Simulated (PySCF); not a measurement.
Isomers of C6H13PSi, one GFN2-xTB conformer each. Single-point energies are computed at PBE0/pcSseg-1 (PySCF, gas phase, no added dispersion term), electronic only.

**Question.** Rank them by PBE0/pcSseg-1 energy, lowest first (kcal/mol).
A. `[CH3:1][CH2:2][CH2:3][CH2:4][P:5]1[CH:6]=[C:7]1[SiH3:8]` with C1–C2–C3–C4 177°, C2–C3–C4–P5 -63°, C3–C4–P5–C6 -48°
B. `[CH3:1][CH2:2][CH2:3][C:4]#[C:5][Si@@H:6]([CH3:7])[PH2:8]` with C1–C2–C3–C4 65°, C5–Si6–P8–H -45° and 48°
C. `[CH2:1]=[C:2]([CH3:3])[P:4]1[CH2:5][CH:6]([SiH3:7])[CH2:8]1` with C1–C2–P4–C5 55°, C2–P4–C5–C6 81°, P4–C5–C6–Si7 143°, C5–C6–C8–P4 -20°, C2–P4–C8–C6 -81°
D. `[CH3:1][C:2]1=[CH:3][P:4]([CH2:5][SiH3:6])[CH2:7][CH2:8]1` with C3–P4–C5–Si6 -48°, C2–C3–P4–C5 98°, C3–P4–C7–C8 10°, P4–C7–C8–C2 -13°, C1–C2–C8–C7 -171°

**Answer.** D (0.0), B (12.2), C (24.8), A (35.9).

As drawn, the highest has a three-membered ring, which the lowest lacks. GFN2-xTB itself gives, in the same order: 0.0, 30.7, 20.1, 39.3. Both levels put the same isomer lowest; measured from each level's own lowest isomer, the values differ by up to 18.5 kcal/mol (CCCC#C[Si@@H](C)P: 30.7 against 12.2).

**Question.** Which frontier levels, dipoles and rotational constants go with these structures?

**Answer.** 
```
              SMILES  HOMO (eV, PBE0/pcSseg-1)  LUMO (eV)  dipole (D)       A, B, C (MHz)
  CC1=CP(C[SiH3])CC1                     -6.13      -0.01        1.47   1822, 1136, 935.4
   CCCC#C[Si@@H](C)P                     -7.06       0.03        2.19  2037, 600.6, 502.5
C=C(C)P1CC([SiH3])C1                     -6.18      -0.04        1.19  2787, 773.2, 754.7
    CCCCP1C=C1[SiH3]                     -6.51      -0.75        1.42  3252, 586.0, 576.8
```

Time and hardware: 4 timed runs behind this (PBE0/pcSseg-1 NMR shielding; inputs of 21 atoms) needed 55 s to 3.1 min of wall time each, on one thread of various AMD EPYC, Arm Neoverse and Intel Xeon processors (where recorded). Some hosts were shared with other jobs, which can slow a run.
